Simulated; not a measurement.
(HMg-mu-Me)2 (C₂H₈Mg₂), 12 atoms. Hardware: 4 threads of Intel Xeon on a shared host.

Correlated methods freeze 4 core orbitals; core or outer-core shells of Mg are correlated, in sets that lack core-valence functions.

**Question.** How many basis functions does each of these runs have, and roughly what does it cost? HSE06-D4/def2-TZVP, charge 0 singlet, energy, from earlier orbitals; PBE-D4/def2-TZVP, charge 1 doublet at the geometry of the charge 0 singlet, energy, from earlier orbitals; B3LYP-D4/6-31G, charge 0 singlet, energy; PBE-D4/def2-TZVP, charge 0 triplet at the geometry of the charge 0 singlet, energy, from earlier orbitals; ωB97X-V/def2-TZVP, charge 0 singlet, energy and forces, from earlier orbitals; r2SCAN0-D4/def2-TZVP, charge 0 singlet, energy, from earlier orbitals; PBE0-D4/def2-SVP, charge 0 singlet, energy, from earlier orbitals; r2SCAN-D4/def2-TZVP, charge 1 doublet at the geometry of the charge 0 singlet, energy, from earlier orbitals; CCSD(T)/def2-TZVP, charge 0 singlet, energy, from earlier orbitals; PBE0-D4/def2-SVP, charge 1 doublet at the geometry of the charge 0 singlet, energy with a search over starts; HF/def2-TZVP, charge 0 singlet, energy, from earlier orbitals; PBE0-D4/def2-TZVP, charge 0 singlet, energy, from earlier orbitals.

**Answer.** Other jobs shared the machine, so times can vary by a factor of up to 3. A dash marks memory too small to be measured apart from the calling script's.

```
                                                                                                         run  functions  fitting or Cholesky vectors  wall time  peak host memory (GiB)
                                                                    B3LYP-D4/6-31G, charge 0 singlet, energy         60                          774      2.1 s                       –
                                               HF/def2-TZVP, charge 0 singlet, energy, from earlier orbitals        174                         1506      2.4 s                       –
                                           PBE0-D4/def2-SVP, charge 0 singlet, energy, from earlier orbitals        104                         1162      2.6 s                       –
                                         HSE06-D4/def2-TZVP, charge 0 singlet, energy, from earlier orbitals        174                         1288      4.2 s                       –
                                          PBE0-D4/def2-TZVP, charge 0 singlet, energy, from earlier orbitals        174                         1288      4.3 s                       –
   PBE-D4/def2-TZVP, charge 1 doublet at the geometry of the charge 0 singlet, energy, from earlier orbitals        174                         1288      6.5 s                       –
   PBE-D4/def2-TZVP, charge 0 triplet at the geometry of the charge 0 singlet, energy, from earlier orbitals        174                         1288        7 s                       –
                                       r2SCAN0-D4/def2-TZVP, charge 0 singlet, energy, from earlier orbitals        174                         1288        7 s                       –
                               ωB97X-V/def2-TZVP, charge 0 singlet, energy and forces, from earlier orbitals        174                         1288       16 s                    0.59
r2SCAN-D4/def2-TZVP, charge 1 doublet at the geometry of the charge 0 singlet, energy, from earlier orbitals        174                         1288       19 s                    0.55
PBE0-D4/def2-SVP, charge 1 doublet at the geometry of the charge 0 singlet, energy with a search over starts        104                          998       23 s                       –
                                          CCSD(T)/def2-TZVP, charge 0 singlet, energy, from earlier orbitals        174                         1348       75 s                     2.1
```
